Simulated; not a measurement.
Program: an electronic-structure code.

Input file:

```yaml
crystal:
  periodic: [false, false, false]
  atoms:
    - { symbol: Sn, position_ang: [-0.011846, -0.037245, 0.121359] }
    - { symbol: H, position_ang: [0.010254, 0.015118, 1.849946] }
    - { symbol: H, position_ang: [1.637194, 0.049582, -0.688962] }
    - { symbol: O, position_ang: [-1.243777, 1.500468, -0.377961] }
    - { symbol: H, position_ang: [-1.214146, 2.184749, 0.334223] }
    - { symbol: O, position_ang: [-0.614661, -1.83389, -0.425537] }
    - { symbol: H, position_ang: [-1.544104, -1.831926, -0.825566] }
basis:
  gaussian: { orbitals: def2-SVP }
hamiltonian:
  xc: b3lyp
  dispersion: d4
md:
  timestep: 1.0
  n_steps: 25
  ensemble: npt_langevin
  temperature: 1000.0
  initial_velocities: maxwell_boltzmann
  seed: 495556
  pressure: 1.0
```

Run as:

```bash
$ dft run input.yaml --threads 1 --pin off --max-ram 2048MiB --backend cpu --events-out ev --progress --plain --runs-dir out
```

**Question.** What does the program answer?

**Answer.** The program refused the input.

```
Error: invalid value for `basis.gaussian`: such a run doesn't read md.pressure; remove what it names
```

Timing: the B3LYP-D4/def2-SVP dynamics run behind this (7 atoms in its input) lasted 0.02 s of wall time on one thread of AMD EPYC 9R45 (Zen 5). The host was shared, and the program was a development build.
